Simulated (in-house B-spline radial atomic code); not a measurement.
Ionisation energies along the 51-electron series, configuration [Kr] 4d10 4f5, as differences of self-consistent energies. NIST's values go from ground level to ground level; the uncertainty of those that are theory runs from under 0.1 % in few-electron ions to several per cent in heavy many-electron ones. Computed with a radial B-spline atomic code at the basis-set limit: non-relativistic Hartree-Fock, average of the configuration, point nuclei.

For ions that NIST doesn't list, the configuration is carried over from the isoelectronic series.

This level leaves out relativity, spin-orbit splitting included, which matters for heavy ions.

```json
{"ion": "Sg55+", "configuration after": "[Kr] 4d10 4f4", "ionisation energy (eV)": "3283.9", "IE/(q+1)² (eV)": "1.0472", "-ε less Coulomb ΔSCF (eV)": "3.0342"}
{"ion": "Bh56+", "configuration after": "[Kr] 4d10 4f4", "ionisation energy (eV)": "?", "IE/(q+1)² (eV)": "?", "-ε less Coulomb ΔSCF (eV)": "?"}
{"ion": "Hs57+", "configuration after": "[Kr] 4d10 4f4", "ionisation energy (eV)": "3504.6", "IE/(q+1)² (eV)": "1.0418", "-ε less Coulomb ΔSCF (eV)": "3.0463"}
{"ion": "Mt58+", "configuration after": "[Kr] 4d10 4f4", "ionisation energy (eV)": "3617.6", "IE/(q+1)² (eV)": "1.0392", "-ε less Coulomb ΔSCF (eV)": "3.052"}
{"ion": "Ds59+", "configuration after": "[Kr] 4d10 4f4", "ionisation energy (eV)": "3732.3", "IE/(q+1)² (eV)": "1.0367", "-ε less Coulomb ΔSCF (eV)": "3.0577"}
{"ion": "Rg60+", "configuration after": "[Kr] 4d10 4f4", "ionisation energy (eV)": "3848.6", "IE/(q+1)² (eV)": "1.0343", "-ε less Coulomb ΔSCF (eV)": "3.0632"}
{"ion": "Cn61+", "configuration after": "[Kr] 4d10 4f4", "ionisation energy (eV)": "3966.7", "IE/(q+1)² (eV)": "1.0319", "-ε less Coulomb ΔSCF (eV)": "3.0685"}
{"ion": "Fl63+", "configuration after": "[Kr] 4d10 4f4", "ionisation energy (eV)": "?", "IE/(q+1)² (eV)": "?", "-ε less Coulomb ΔSCF (eV)": "?"}
{"ion": "Mc64+", "configuration after": "[Kr] 4d10 4f4", "ionisation energy (eV)": "4331.3", "IE/(q+1)² (eV)": "1.0252", "-ε less Coulomb ΔSCF (eV)": "3.0837"}
{"ion": "Lv65+", "configuration after": "[Kr] 4d10 4f4", "ionisation energy (eV)": "?", "IE/(q+1)² (eV)": "?", "-ε less Coulomb ΔSCF (eV)": "?"}
{"ion": "Ts66+", "configuration after": "[Kr] 4d10 4f4", "ionisation energy (eV)": "4582.9", "IE/(q+1)² (eV)": "1.0209", "-ε less Coulomb ΔSCF (eV)": "3.0933"}
{"ion": "Og67+", "configuration after": "[Kr] 4d10 4f4", "ionisation energy (eV)": "4711.2", "IE/(q+1)² (eV)": "1.0189", "-ε less Coulomb ΔSCF (eV)": "3.0979"}
```

Question: Fill in the row of Bh56+.

Answer: ionisation energy (eV): 3393.4; IE/(q+1)² (eV): 1.0444; -ε less Coulomb ΔSCF (eV): 3.0403.

Question: Fill in the row of Fl63+.

Answer: ionisation energy (eV): 4208.1; IE/(q+1)² (eV): 1.0274; -ε less Coulomb ΔSCF (eV): 3.0788.

Question: Fill in the row of Lv65+.

Answer: ionisation energy (eV): 4456.2; IE/(q+1)² (eV): 1.023; -ε less Coulomb ΔSCF (eV): 3.0885.

Time and hardware: 24 timed runs behind this took 0.05 to 0.17 s of wall time each (median 0.08 s), on one thread (processor not recorded).
